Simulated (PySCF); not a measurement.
C₄H₁₃PSi₂.
InChI=1S/C4H13PSi2/c6-5-7-4-2-1-3-4/h4-5H,1-3,7H2,6H3

Level: CAM-B3LYP/def2-SVPD in PySCF, non-relativistic, on one gas-phase PBE0-D3(BJ)/def2-SVP geometry that isn't relaxed in the solvent. The solvent is an IEF-PCM continuum (cavity from Bondi-type radii × 1.2), and excitations are vertical TDDFT with non-equilibrium linear response and a frozen core. Specific hydrogen bonds and non-electrostatic terms are outside this model.

Gas-phase singlets (H = HOMO, L = LUMO):

```csv
state,E (eV),λ (nm),f,leading configurations
S1,6.080,204,0.009,"H→L 71%, H→L+3 8%"
S2,6.410,193,0.067,"H→L+1 50%, H→L+2 42%"
S3,6.575,189,0.072,"H→L+2 43%, H→L+1 31%"
S4,6.889,180,0.041,H→L+4 88%
S5,7.111,174,0.000,"H→L+5 34%, H→L+6 23%"
```

Problem. What are the lowest 5 singlets in dimethylsulfoxide (ε = 46.83)?

Solution. 
```
state  E (eV)  λ (nm)      f  leading configurations  change by rank (eV)
   S1   6.175     201  0.027      H→L 43%, H→L+1 31%               +0.095
   S2   6.443     192  0.118    H→L+1 45%, H→L+2 27%               +0.033
   S3   6.579     188  0.130      H→L+2 61%, H→L 16%               +0.004
   S4   6.941     179  0.058               H→L+3 89%               +0.052
   S5   7.230     171  0.002    H→L+5 41%, H→L+4 26%               +0.119
```

Problem. The ground-state energy changes by -0.066 eV from gas to dimethylsulfoxide. By how much does the total energy of gas-phase S4 change?

Solution. E(S4) = E(S0) + excitation energy, so it changes by -0.066 + 0.052 = -0.014 eV: it is lowered less than the ground state, which is what a blue shift means. This is the vertical state, with the slow part of the continuum still set for S0.

Problem. How do the frontier levels move from gas to dimethylsulfoxide?

Solution. 
```
orbital  gas (eV)  solvent (eV)  change (eV)
 LUMO+2      1.09          1.19        +0.10
 LUMO+1      1.01          1.10        +0.09
   LUMO      0.94          1.04        +0.10
   HOMO     -8.45         -8.44        +0.01
 HOMO-1     -9.27         -9.08        +0.19
 HOMO-2     -9.69         -9.58        +0.11
 HOMO-3    -10.30        -10.06        +0.24
```

The HOMO–LUMO gap goes from 9.38 to 9.49 eV. Rows go by rank; for LUMO, LUMO+1 and LUMO+2 the atom shares or the degeneracy differ between the runs, so the row needn't follow one orbital.

The values belong to the conformer `[SiH3:1][PH:2][SiH2:3][CH:4]1[CH2:5][CH2:6][CH2:7]1`: Si1–P2–Si3–C4 -75°, P2–Si3–C4–C5 72°.

Of two timed runs behind this (TDDFT CAM-B3LYP/def2-SVPD; inputs of 20 atoms), the shorter needed 2.6 min of wall time and the longer 12 min, on one thread of Intel Xeon at 2.5 GHz. The hosts were shared, so the times are rough.
